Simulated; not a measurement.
The multiplicity was assumed; other spin states weren't computed. def2 core potentials replace the inner electrons of Ru.

Species: Ru@Si12 (charge 0, multiplicity 1).

Give a relaxed geometry from r2SCAN-D4/def2-SVP.

the end point of this relaxation.
Cartesian coordinates (Å) in one orientation:
```xyz
13

Ru     0.000     0.000     0.000
Si     2.341    -0.003     1.190
Si     1.172     2.025     1.195
Si    -1.168     2.025     1.198
Si    -2.339    -0.001     1.196
Si    -1.169    -2.028     1.192
Si     1.171    -2.029     1.189
Si     2.339     0.001    -1.196
Si     1.169     2.028    -1.192
Si    -1.171     2.029    -1.189
Si    -2.341     0.002    -1.191
Si    -1.172    -2.025    -1.195
Si     1.168    -2.025    -1.198
```
